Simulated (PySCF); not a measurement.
Correlation energy of Ge⁻ (germanium, charge -1)

[Ar] 3d10 4s2 4p3, high-spin 4S determinant. All numbers are calculated (PySCF 2.14, a scalar-relativistic core potential, in aug-cc-pVQZ-PP with ECP10MDF). Frozen: 3s2 3p6 3d10; 5 electrons correlated.

```tsv
level	correlation energy (mhartree)
CCSD	-83.60
(T)	-4.06
CCSD(T)	-87.66
```

Diagnostics: T1 = 0.0074, D1 = 0.0174, largest double amplitude 0.039.

Cost of the coupled-cluster step: of the order of 22 core-seconds, for 5 correlated electrons.
